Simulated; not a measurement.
Isoelectronic series with 5 electrons, each ion in its NIST ground configuration. Calculated with a radial shooting solver on a logarithmic mesh with Libxc functionals: Dirac Kohn-Sham, PBE, spin-unpolarised, spherical densities, point nucleus; open shells fill j = l - 1/2 first. Total energies (hartree) and orbital eigenvalues (hartree) (* marks an orbital that is empty in some or all of the ions):

| ion | configuration | E (hartree) | 2p3/2* | 2p1/2 | 2s1/2 | 1s1/2 |
|---|---|---|---|---|---|---|
| B | [He] 2s2 2p1 | -24.60328 | -0.13247 | -0.13259 | -0.34698 | -6.63635 |
| Ne5+ | [He] 2s2 2p1 | -116.06741 | -5.15908 | -5.16641 | -5.90825 | -36.56084 |
| P10+ | [He] 2s2 2p1 | -276.86377 | -16.48340 | -16.53410 | -17.79851 | -91.71492 |
| Ca15+ | [He] 2s2 2p1 | -507.66912 | -34.07391 | -34.25918 | -36.05232 | -172.2738 |
| Mn20+ | [He] 2s2 2p1 | -809.50960 | -57.94008 | -58.43354 | -60.76713 | -278.5685 |
| Zn25+ | [He] 2s2 2p1 | -1183.75725 | -88.10109 | -89.18830 | -92.07882 | -411.0506 |
| Br30+ | [He] 2s2 2p1 | -1632.15846 | -124.5833 | -126.6944 | -130.1631 | -570.2983 |
| Zr35+ | [He] 2s2 2p1 | -2156.87448 | -167.4196 | -171.1659 | -175.2393 | -757.0296 |
| Rh40+ | [He] 2s2 2p1 | -2760.53475 | -216.6498 | -222.8659 | -227.5764 | -972.1188 |
| Sn45+ | [He] 2s2 2p1 | -3446.30606 | -272.3201 | -282.1127 | -287.4996 | -1216.619 |
| Cs50+ | [He] 2s2 2p1 | -4217.9822 | -334.4835 | -349.2900 | -355.4004 | -1491.793 |
| Nd55+ | [He] 2s2 2p1 | -5080.1005 | -403.2001 | -424.8582 | -431.7488 | -1799.148 |
| Tb60+ | [He] 2s2 2p1 | -6038.0946 | -478.5372 | -509.3703 | -517.1097 | -2140.489 |
| Yb65+ | [He] 2s2 2p1 | -7098.4977 | -560.5692 | -603.4933 | -612.1643 | -2517.982 |
| Re70+ | [He] 2s2 2p1 | -8269.2157 | -649.3782 | -708.0361 | -717.7399 | -2934.244 |
| Hg75+ | [He] 2s2 2p1 | -9559.9036 | -745.0539 | -823.9887 | -834.8495 | -3392.466 |
| At80+ | [He] 2s2 2p1 | -10982.4932 | -847.6936 | -952.5762 | -964.7491 | -3896.580 |
| Th85+ | [He] 2s2 2p1 | -12551.9568 | -957.4024 | -1095.339 | -1109.019 | -4451.510 |
| Am90+ | [He] 2s2 2p1 | -14287.4449 | -1074.293 | -1254.247 | -1269.688 | -5063.535 |
| Fm95+ | [He] 2s2 2p1 | -16214.0549 | -1198.484 | -1431.887 | -1449.421 | -5740.857 |
| Db100+ | [He] 2s2 2p1 | -18365.7142 | -1330.100 | -1631.752 | -1651.832 | -6494.527 |

Run times: 21 timed runs behind this needed 0.02 to 0.03 s of wall time each (median 0.02 s), on one thread (processor not recorded).
